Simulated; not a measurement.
An input meant for `[H]/C=C/c1ccc(/C=C/c2ccc(/C=C/c3ccccc3)cc2)cc1` (charge 0, singlet).

```yaml
crystal:
  periodic: [false, false, false]
  atoms:
    - {symbol: H, position_ang: [19.983304, -0.055445, -0.961300]}
    - {symbol: C, position_ang: [17.972996, -0.550191, -0.772306]}
    - {symbol: C, position_ang: [16.152699, 1.229134, -0.995490]}
    - {symbol: C, position_ang: [13.410412, 0.868400, -0.791332]}
    - {symbol: C, position_ang: [12.267185, -1.509185, -0.345016]}
    - {symbol: C, position_ang: [9.650442, -1.743683, -0.165816]}
    - {symbol: C, position_ang: [8.020431, 0.372420, -0.424870]}
    - {symbol: C, position_ang: [5.297201, -0.000261, -0.228255]}
    - {symbol: C, position_ang: [3.462713, 1.788332, -0.515438]}
    - {symbol: C, position_ang: [0.741783, 1.413495, -0.322030]}
    - {symbol: C, position_ang: [-0.394672, -0.945573, 0.278828]}
    - {symbol: C, position_ang: [-3.003896, -1.210977, 0.433391]}
    - {symbol: C, position_ang: [-4.652739, 0.864692, -0.001180]}
    - {symbol: C, position_ang: [-7.398592, 0.685557, 0.138836]}
    - {symbol: C, position_ang: [-8.785725, -1.399265, 0.741706]}
    - {symbol: C, position_ang: [-11.539056, -1.580914, 0.881633]}
    - {symbol: C, position_ang: [-13.183136, 0.459686, 0.318946]}
    - {symbol: C, position_ang: [-15.804390, 0.180105, 0.489746]}
    - {symbol: C, position_ang: [-16.868325, -2.142183, 1.226286]}
    - {symbol: C, position_ang: [-15.273754, -4.186159, 1.787511]}
    - {symbol: C, position_ang: [-12.648267, -3.906195, 1.614564]}
    - {symbol: C, position_ang: [-3.520381, 3.216568, -0.598792]}
    - {symbol: C, position_ang: [-0.902239, 3.483812, -0.751610]}
    - {symbol: C, position_ang: [9.168741, 2.752619, -0.867243]}
    - {symbol: C, position_ang: [11.787117, 2.984017, -1.045037]}
    - {symbol: H, position_ang: [17.538686, -2.551238, -0.388850]}
    - {symbol: H, position_ang: [16.741252, 3.197241, -1.372731]}
    - {symbol: H, position_ang: [13.452910, -3.204624, -0.138171]}
    - {symbol: H, position_ang: [8.809700, -3.617112, 0.179055]}
    - {symbol: H, position_ang: [4.720115, -1.961145, 0.184354]}
    - {symbol: H, position_ang: [4.037571, 3.744149, -0.954809]}
    - {symbol: H, position_ang: [0.804660, -2.606440, 0.633688]}
    - {symbol: H, position_ang: [-3.795703, -3.075654, 0.900789]}
    - {symbol: H, position_ang: [-8.403149, 2.461711, -0.291595]}
    - {symbol: H, position_ang: [-7.780394, -3.169916, 1.192367]}
    - {symbol: H, position_ang: [-12.394571, 2.292374, -0.266423]}
    - {symbol: H, position_ang: [-17.040753, 1.792482, 0.042307]}
    - {symbol: H, position_ang: [-18.932994, -2.353624, 1.358211]}
    - {symbol: H, position_ang: [-16.082998, -6.013916, 2.364055]}
    - {symbol: H, position_ang: [-11.403838, -5.515481, 2.057797]}
    - {symbol: H, position_ang: [-4.745638, 4.863306, -0.946687]}
    - {symbol: H, position_ang: [-0.081882, 5.338988, -1.219611]}
    - {symbol: H, position_ang: [7.988712, 4.452443, -1.070414]}
    - {symbol: H, position_ang: [12.628481, 4.857611, -1.389046]}
basis:
  gaussian: {orbitals: "6-31++G**", fitting: {mean_field: def2-universal-jkfit}}
hamiltonian: {xc: {name: r2SCANh}, pseudopotentials: {relativity: none}}
```

```sh
$ dft run in.yaml --threads 2 --pin off --events-out ev --progress --plain --max-ram 22528MiB --backend cuda --devices 0, --max-vram 18GiB
```

It prints (some lines left out):

```
Functional definition: r2SCANh
2160 factors; integrals over basis functions are off by at most 4.4e-1 eV
mean field evaluation 1: about -24970.1665 eV, gradient 4.0e1 eV
mean field evaluation 2: about -23275.7951 eV, gradient 3.3e2 eV
mean field evaluation 4: about -24366.6630 eV, gradient 2.4e2 eV
mean field evaluation 8: about -24980.3360 eV, gradient 1.3e0 eV
mean field evaluation 16: about -24980.4470 eV, gradient 4.2e-2 eV
mean field evaluation 32: about -24980.4482 eV, gradient 4.0e-6 eV
mean field evaluation 64: about -24980.0938 eV, gradient 6.3e0 eV
mean field evaluation 96: about -24980.4140 eV, gradient 9.1e-1 eV
mean field evaluation 128: about -24979.3075 eV, gradient 1.0e1 eV
mean field evaluation 160: about -24979.8109 eV, gradient 1.3e0 eV
mean field evaluation 192: about -24980.4408 eV, gradient 8.1e-2 eV
mean field evaluation 224: about -24977.6567 eV, gradient 2.0e1 eV
mean field evaluation 256: about -24980.3599 eV, gradient 3.3e0 eV
mean field evaluation 288: about -24979.5910 eV, gradient 6.3e0 eV
mean field evaluation 320: about -24980.1630 eV, gradient 1.3e0 eV
mean field evaluation 352: about -24980.4348 eV, gradient 2.6e-1 eV
mean field -24980.44974990 eV, -918.0145959517 hartree, gradient 4.8e-6 eV, S^2 0.000000; 19 other end points of the search recorded, 0 dependent functions left out
reference -24980.44985360 eV, -918.0145997626 hartree; 82, 82 occupied and 494, 494 virtual orbitals, 2160 factors
Total energy: -24980.44985360 eV, -918.0145997626 hartree
```

(1) Something in this input is off. What?

## Answers

(1) The coordinates are in bohr but typed as ångström. The run converged. The result belongs to that input, not to the species as meant.

Timing: the calculation behind this (44 atoms in its input) took 90 s on one NVIDIA H100 GPU, with 2 threads of AMD EPYC 7R13. The host and GPU were shared, so the time is rough. The program was a development build.
